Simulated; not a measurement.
Reactions of BClH₆Si₂, SMILES `[SiH3][SiH2]BCl`.

Computed with an electronic-structure code on PBE0-D4/def2-TZVP structures; ΔE is electronic, products minus reactants. CBS: MP2 limit from def2 TZ/QZ plus the TZ coupled-cluster correction, frozen cores. This one scheme is used for every species. Double bonds are as drawn, so ΔE can hold a change between cis and trans. Functionals use def2-TZVPP. def2 core potentials past Kr. For Ge, Sn outer-core shells are correlated without core-valence functions, which leaves a few kJ/mol of doubt a bond. Scalar relativity is left out up to krypton. Each species was taken in one conformer, which may not be the lowest.

| reaction | B2PLYP (kcal/mol) | PBE0-D4 (kcal/mol) | CCSD/CBS(def2) (kcal/mol) | CCSD(T)/CBS(def2) (kcal/mol) |
| --- | --- | --- | --- | --- |
| `[SiH3][SiH2]BCl` + `O/C=C/BF` → `FBBCl` + `O/C=C/[SiH2][SiH3]` | 15.9 | 17.1 | 14.6 | 15.1 |
| `[SiH3][SiH2]BCl` + HCl → `ClBCl` + disilane | -26.0 | -23.6 | -24.2 | -24.1 |
| `[SiH3][SiH2]BCl` + H–F → `F[SiH2][SiH3]` + `BCl` | -33.5 | -27.2 | -31.7 | -30.4 |
| `[SiH3][SiH2]BCl` + silanol → `[SiH3]O[SiH2][SiH3]` + `BCl` | -26.7 | -22.3 | -26.8 | -25.8 |
| `[SiH3][SiH2]BCl` + `C[O][SnH]([OH])[Cl]` → `C[O][SnH]([Cl])[O][SiH3]` + `[SiH3]BCl` | -23.5 | -18.2 | -24.2 | -23.3 |
| `[SiH3][SiH2]BCl` + H₂ → `BCl` + disilane | -9.4 | -5.9 | -8.8 | -7.3 |
| `[SiH3][SiH2]BCl` + `[CH2]1[NH][AlH]1` → `[SiH3][SiH2][N]1[CH2][AlH]1` + `BCl` | -19.4 | -16.0 | -19.2 | -18.8 |
| `[SiH3][SiH2]BCl` + `OC(F)(F)F` → `FC(F)(F)OBCl` + disilane | -32.7 | -29.1 | -31.6 | -31.1 |
| `[SiH3][SiH2]BCl` + propane → `CC(C)BCl` + disilane | -3.6 | -2.6 | -3.9 | -3.8 |
| `[SiH3][SiH2]BCl` + `[GeH3][SiH2][GeH2][GeH3]` → `[SiH3][SiH2][GeH2][GeH2][SiH2][GeH3]` + `BCl` | -9.1 | -10.6 | -10.7 | -11.2 |

Largest T1 diagnostic: 0.015, for `[CH2]1[NH][AlH]1`.

Wall times of runs on species here (2 to 20 atoms): PBE0-D4/def2-TZVPP single point (24 runs), 0.05 to 8 s each on 2 to 6 threads, plus one NVIDIA H100 GPU for 3 of the runs; PBE0-D4/def2-TZVP vibrational analysis (18 runs), 0.15 s to 5.2 min each on 2 to 4 threads, plus one NVIDIA H100 GPU for one of the runs. They ran on various AMD EPYC, Arm Neoverse and Intel Xeon processors (where recorded). Some hosts and some GPUs were shared, and the program was a development build.
